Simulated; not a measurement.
Initial-state core-level shifts of the bohrium ion Bh2+ when its valence configuration changes from [Rn] 5f14 6d4 7s1. All-electron calculation, Dirac Kohn-Sham, PBE, spin-unpolarised, spherical densities, finite nucleus; open shells are shared between the two j in proportion to 2j + 1; Fermi nuclear charge, rms radius 5.97 fm (estimated from 0.836 A^(1/3) + 0.57 fm). Program: a radial shooting solver on a logarithmic mesh with Libxc functionals. Shifts are changes of the shell-averaged eigenvalues in eV (positive: less bound); the change of the density at the nucleus, which sets a Mossbauer isomer shift, is in e/bohr^3, on a base of 2.244e+07.

valence,1s,5p,5d,6p,density at nucleus
5f14 6d5,+1.842,+1.936,+1.948,+1.744,-1134
5f14 6d4.5 7p0.5,+0.009,+0.078,+0.087,+0.008,-1087
5f13.5 6d4 7s1 7p0.5,-5.605,-5.738,-5.507,-3.400,+380
5f13 6d4 7s1 7p1,-11.318,-11.561,-11.087,-6.812,+775
5f13 6d5 7s1,-7.397,-7.602,-7.125,-3.181,+582
5f13.5 6d4 7s0.5 7p1,-6.530,-6.639,-6.405,-4.265,-161
5f12 6d5 7s2,-17.095,-17.513,-16.525,-8.222,+2535
5f14 6d4 7s0.5 7p0.5,-0.932,-0.909,-0.907,-0.877,-510
5f14 6d3 7s1 7p1,-3.821,-3.865,-3.872,-3.563,+183

Timing: 10 timed runs behind this needed 0.22 to 0.23 s of wall time each (median 0.23 s), on one thread (processor not recorded).
